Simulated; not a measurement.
Results at the PBE0-D4/def2-TZVP geometry: size of the dipole moment (ωB97M-V/def2-TZVPP) 2.83 D; HOMO–LUMO gap (PBE0/def2-TZVPP) 6.35 eV; LUMO energy (PBE0/def2-TZVPP) -1.34 eV.

Each molecule was computed in one conformer, which needn't be the lowest.

Problem. Which molecule gave them?
A. `OB(Cl)CF`
B. `OB[Si](F)(F)Cl`
C. `C=C=C(O)CO`
D. `[OH][Ge]1([F])[CH2][O]1`

Solution. D. The others give `OB(Cl)CF`: 3.44, 8.63, -0.22; `C=C=C(O)CO`: 2.19, 6.42, -0.32; `OB[Si](F)(F)Cl`: 3.66, 6.86, -1.78.

Wall-clock times of runs on species here: PBE0-D4/def2-TZVP vibrational analysis (3 runs), 1.9 to 3.7 min each. They ran on 2 to 4 threads of Arm Neoverse V2 (where recorded). Some shared hosts; development build.
